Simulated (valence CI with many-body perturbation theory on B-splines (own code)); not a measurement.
# Basis-set convergence for Db55+

Calculated by configuration interaction combined with many-body perturbation theory (CI+MBPT): four valence electrons over a frozen Dirac-Fock core [Kr] 4d10, radial functions for each j: 7 s, 7 p, 7 d, 7 f, 4 g, 2 h, with the one-electron correlation potential Σ1, the two-electron term Σ2, the three-electron term Σ3, Breit, model QED; selected CI, second order for the rest (own B-spline code, finite nucleus).

The last digits are not significant, and no measured levels were compared; by estimate large intervals hold to a few tenths of a per cent, small ones and those within an open d or f shell to about a per cent. Only levels of the ground parity were solved; by the run's estimate the other parity begins above the list, which can be wrong where configurations are misplaced. The start configuration was taken from a lighter ion of the sequence.

The reference run has the lowest level (4f5/2^4) J=4 and an ionisation energy of 3248.00 eV. Its largest variational space holds 19994 state functions.

Levels are named by their leading jj configuration (3d3/2^4 stands for four electrons in 3d with j = 3/2), which in mixed levels can hold well under half, so a name can repeat and another be missing. Letters in brackets count levels of one name in rising energy.

Changed runs:
A. basis 5 s, 5 p, 5 d, 5 f, 2 g
B. basis 4 s, 4 p, 4 d, 4 f

Excitation energies of the reference run in cm⁻¹, and shifts in cm⁻¹:

```csv
Level,Reference,A,B
(4f5/2^4) J=2,53925,+537,+1224
(4f5/2^4) J=0,172422,+894,+2971
(4f5/2^3 4f7/2) J=5 [a],211730,-224,-680
(4f5/2^3 4f7/2) J=4 [a],242558,+20,-30
(4f5/2^3 4f7/2) J=1 [a],256090,+251,+362
(4f5/2^3 4f7/2) J=6 [a],260925,+50,-422
(4f5/2^3 4f7/2) J=7,268425,+133,-595
(4f5/2^3 4f7/2) J=3 [a],270950,+263,+519
(4f5/2^3 4f7/2) J=8,273405,+285,-601
(4f5/2^3 4f7/2) J=2 [a],274763,+248,+540
(4f5/2^3 4f7/2) J=3 [b],282088,+376,+772
(4f5/2^3 4f7/2) J=2 [b],295495,+43,+528
Ionisation energy (eV),3248.00,-0.08,-0.35
```

Time and hardware: 3 timed runs behind this took 70 s to 2.2 min of wall time each, on one thread of Arm Neoverse N1. The hosts were shared with other jobs, which can slow a run.
